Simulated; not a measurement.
The helium ion He+, 1 electrons, occupied as 1s1.

Calculated with a radial shooting solver on a logarithmic mesh with Libxc functionals: non-relativistic Kohn-Sham, PBE, spin-polarised, spherical densities, point nucleus; open shells are filled with parallel spins first.

Energy parts (hartree):
part                    energy
total                 -1.99377
kinetic                1.98786
electron-nucleus      -3.98717
Hartree                0.61899
exchange-correlation  -0.61346

Orbitals (lengths in bohr, moments of r in powers of bohr):
orbital	occ.	eigenvalue (hartree)	<r^4>	<r^2>
1s up	1	-1.54489	1.576	0.7794

The highest occupied level is 1s up at -42.039 eV. Spin moment in Bohr magnetons: 1. Virial ratio -V/T = 2.00297. The spin density at the nucleus is 2.592 e/bohr^3 (1s 2.592), a Fermi contact field of 136 T. For comparison, the ionisation energy in NIST's Atomic Spectra Database is 54.418 eV (theoretical). In exact Kohn-Sham theory the highest level is minus the ionisation energy, but local and semilocal functionals leave it too shallow, through self-interaction and a potential that decays too fast; potentials with the right tail come closer. The electron density at the nucleus is 2.592 e/bohr^3. Summed over all electrons, <r^2> = 0.7794 bohr^2, which gives a Langevin (diamagnetic) susceptibility term of -0.617 x 10^-6 cm^3/mol.

Cost: the calculation behind this needed 0.03 s (wall time) on one thread (processor not recorded).
